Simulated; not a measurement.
All-electron atom: U9+ in [Hg] 6p3. Method: scalar-relativistic Kohn-Sham, exchange-only LDA, spin-polarised, spherical densities, point nucleus; open shells are filled with parallel spins first (spin-orbit coupling, left out, can overturn this in heavy ions); computed with a radial shooting solver on a logarithmic mesh with Libxc functionals.

Normalised radial functions P(r) = r R(r), r in bohr:

| r | 5d up | 6s down | 6p down |
|---|---|---|---|
| 0.001999 | 0.0002 | 0.1121 | 0.0080 |
| 0.003079 | 0.0005 | 0.1347 | 0.0158 |
| 0.004743 | 0.0016 | 0.1478 | 0.0307 |
| 0.007306 | 0.0049 | 0.1361 | 0.0573 |
| 0.01125 | 0.0148 | 0.0784 | 0.1007 |
| 0.01733 | 0.0420 | -0.0374 | 0.1582 |
| 0.0267 | 0.1092 | -0.1760 | 0.2019 |
| 0.04113 | 0.2450 | -0.2110 | 0.1599 |
| 0.06335 | 0.4304 | 0.0014 | -0.0374 |
| 0.09758 | 0.4756 | 0.2951 | -0.2652 |
| 0.1503 | 0.0594 | 0.1015 | -0.1244 |
| 0.2315 | -0.6145 | -0.4141 | 0.3393 |
| 0.3566 | -0.4425 | -0.0038 | 0.1470 |
| 0.5493 | 0.7379 | 0.6262 | -0.5463 |
| 0.8461 | 1.2437 | -0.2949 | -0.0644 |
| 1.303 | 0.6152 | -1.0718 | 0.9307 |
| 2.007 | 0.0984 | -0.4835 | 0.6812 |
| 3.092 | 0.0032 | -0.0468 | 0.1141 |
| 4.763 | 0.0000 | -0.0006 | 0.0029 |

5d up: eigenvalue -219.87 eV, 2 radial nodes at r = 0.156, 0.426 bohr, <r> = 0.865 bohr, 90 % of the charge inside 1.25 bohr. 6s down: eigenvalue -155.48 eV, 5 radial nodes at r = 0.0154, 0.0632, 0.162, 0.357, 0.770 bohr, <r> = 1.34 bohr, 90 % of the charge inside 1.87 bohr. 6p down (empty): eigenvalue -123.97 eV, 4 radial nodes at r = 0.0595, 0.169, 0.388, 0.867 bohr, <r> = 1.54 bohr, 90 % of the charge inside 2.16 bohr.

Time and hardware: the run behind this needed 0.49 s of wall time on one thread (processor not recorded).
